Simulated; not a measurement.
Reactions of `BC(C)F`.

Gas-phase electronic energies from the program, PBE0-D4/def2-TZVP geometries. CBS: MP2 limit from def2 TZ/QZ plus the TZ coupled-cluster correction, frozen cores. This one scheme is used for every species. Functionals use def2-TZVPP. For Br outer-core shells are correlated without core-valence functions, which leaves a few kJ/mol of doubt a bond. Scalar relativity is left out up to krypton. One conformer a species, not always the lowest. Close contacts that the SMILES don't draw, and that count in the energies: Cl···B 2.15 Å in `BC(F)Cl`; Br···B 2.28 Å in `BC(C)Br`.

| reaction | B2PLYP (kcal/mol) | r2SCAN-D4 (kcal/mol) | CCSD/CBS(def2) (kcal/mol) |
| --- | --- | --- | --- |
| `BC(C)F` + H₂O → `CC(O)F` + BH₃ | 7.1 | 7.5 | 8.6 |
| `BC(C)F` + `O[SiH3]` → `BO[SiH3]` + `CCF` | -36.3 | -34.7 | -35.1 |
| `BC(C)F` + `O[SiH3]` → `BC(C)O[SiH3]` + H–F | 3.4 | 3.3 | 1.3 |
| `BC(C)F` + CH₃NH₂ → `CNC(C)F` + BH₃ | 2.7 | 2.8 | 2.9 |
| `BC(C)F` + `BS` → `BSB` + `CCF` | -18.0 | -17.4 | -17.9 |
| `BC(C)F` + HCl → `BC(F)Cl` + CH₄ | 0.5 | -2.3 | 3.6 |
| `BC(C)F` + `OC(F)Cl` → `BOC(F)Cl` + `CCF` | -32.6 | -30.7 | -31.8 |
| `BC(C)F` + HBr → `BC(C)Br` + H–F | -12.6 | -13.7 | -14.2 |
| `BC(C)F` + `NCCN` → `BNCCN` + `CCF` | -41.8 | -41.0 | -40.3 |
| `BC(C)F` + `C1=CC1` → `BC1=CC1` + `CCF` | -16.0 | -18.7 | -14.6 |

(1) Give the CCSD(T)/CBS values in the same order. (Best estimate.)

Largest T1 diagnostic: 0.015, for `BS`.

## Answers

(1) The calculation gave: 8.8, -35.1, 0.6, 2.5, -18.2, 1.6, -31.8, -16.2, -40.8, -16.4 kcal/mol.

Wall times of runs on species here (2 to 14 atoms): PBE0-D4/def2-TZVPP single point (24 runs), 0.15 to 10 s each; r2SCAN-D4/def2-TZVPP single point (24 runs), 0.45 to 15 s each; CCSD(T)/def2-TZVPP single point (24 runs), 0.25 s to 4.7 min each; PBE0-D4/def2-TZVP vibrational analysis (21 runs), 0.8 s to 4 min each. They ran on 2 to 4 threads of various AMD EPYC, Arm Neoverse and Intel Xeon processors (where recorded). Some hosts were shared, so the times are rough. The program was a development build.
